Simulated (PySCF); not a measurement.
mesitylene (C$_{9}$H$_{12}$), singlet, geometry from GFN2-xTB.

Here is a job for PySCF.
```python
from pyscf import gto, scf

mol = gto.Mole()
mol.atom = '''
    C    -2.439771   -1.555189   -0.098722
    C    -1.177081   -0.748580   -0.034602
    C    -1.220282    0.637063   -0.092220
    C    -0.057334    1.393426   -0.055782
    C    -0.121339    2.891327   -0.092035
    C     1.163357    0.740886    0.041100
    C     1.234089   -0.643767    0.100287
    C     2.561394   -1.337193    0.181112
    C     0.056652   -1.376848    0.060699
    H    -2.335947   -2.483557    0.458506
    H    -3.280285   -0.993932    0.303091
    H    -2.667527   -1.808292   -1.134967
    H    -2.176590    1.136532   -0.165310
    H    -0.214666    3.284481    0.921099
    H    -0.982495    3.229456   -0.664086
    H     0.781409    3.308154   -0.532772
    H     2.075194    1.321311    0.072557
    H     3.297086   -0.711069    0.680820
    H     2.475296   -2.278927    0.718532
    H     2.929432   -1.554536   -0.822404
    H     0.100980   -2.456366    0.105905
'''
mol.basis = 'sto-3g'
mol.charge = 0
mol.spin = 0
mol.verbose = 4
mol.build()

mf = scf.RHF(mol)
mf = mf.density_fit(auxbasis='def2-universal-jkfit')
mf.kernel()
```

**Question.** Predict the Mulliken (on the basis functions themselves) charges in atom order from PySCF with DF-HF/STO-3G.

**Answer.** C1 -0.18, C2 0.02, C3 -0.08, C4 0.02, C5 -0.18, C6 -0.08, C7 0.02, C8 -0.18, C9 -0.08, H10 0.06, H11 0.06, H12 0.07, H13 0.05, H14 0.07, H15 0.06, H16 0.06, H17 0.05, H18 0.06, H19 0.06, H20 0.07, H21 0.05

**Question.** Predict the number of basis functions from DF-HF/STO-3G.

**Answer.** 57

**Question.** What HOMO energy does DF-HF/STO-3G give?

**Answer.** -7.11 eV

**Question.** Estimate the nuclear repulsion energy that DF-HF/STO-3G returns for this input.

**Answer.** 422.0061 Eh
